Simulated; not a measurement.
Values are calculated unless marked as measured or tabulated.
Fm VI, configuration [Rn] 5f9.

Level of theory: scalar-relativistic Kohn-Sham, PBE, spin-polarised, spherical densities, point nucleus; open shells are filled with parallel spins first (spin-orbit coupling, left out, can overturn this in heavy ions) (a radial shooting solver on a logarithmic mesh with Libxc functionals).

Energy parts (eV):
total: -945004.89
kinetic: 1161535.77
electron-nucleus: -2432431.71
Hartree: 340816.67
exchange-correlation: -14925.64

Orbitals (lengths in bohr, moments of r in powers of bohr; r(max) is where P^2 peaks):
orbital,occ.,eigenvalue (eV),<1/r>,r(max)
1s down,1,-143062.2,145.0,0.006887
1s up,1,-143062.2,145.0,0.006887
2s up,1,-27697.80,34.17,0.04214
2s down,1,-27697.78,34.17,0.04214
2p up,3,-22212.64,26.91,0.03708
2p down,3,-22212.61,26.91,0.03708
3s up,1,-7224.888,12.46,0.1201
3s down,1,-7224.076,12.46,0.1201
3p up,3,-5733.183,10.45,0.1253
3p down,3,-5732.312,10.45,0.1253
3d up,5,-4616.148,9.592,0.1029
3d down,5,-4615.458,9.593,0.1029
4s up,1,-1976.934,5.455,0.2665
4s down,1,-1976.420,5.454,0.2665
4p up,3,-1492.104,4.667,0.2895
4p down,3,-1491.685,4.666,0.2895
4d up,5,-1066.548,4.209,0.2919
4d down,5,-1066.074,4.209,0.2919
4f up,7,-636.4016,3.870,0.2496
4f down,7,-635.6309,3.870,0.2497
5s up,1,-507.5253,2.523,0.5424
5s down,1,-505.1136,2.529,0.5417
5p up,3,-352.2361,2.139,0.6083
5p down,3,-349.1727,2.145,0.6073
5d up,5,-206.0066,1.805,0.6769
5d down,5,-202.5161,1.810,0.6755
6s up,1,-123.5772,1.112,1.117
6s down,1,-120.7416,1.102,1.121
6p up,3,-83.8318,0.8906,1.332
6p down,3,-81.8479,0.8784,1.342
5f up,7,-70.9832,1.320,0.8068
5f down,2,-67.6007,1.311,0.8060

The highest occupied level is 5f down at -67.601 eV. Summed over all electrons, <r^2> = 41.47 bohr^2, which gives a Langevin (diamagnetic) susceptibility term of -32.8 x 10^-6 cm^3/mol. Spin moment in Bohr magnetons: 5. The density falls to 0.001 e/bohr^3 at r = 3.04 bohr.

Timing: the calculation behind this took 0.36 s (wall time) on one thread (processor not recorded).
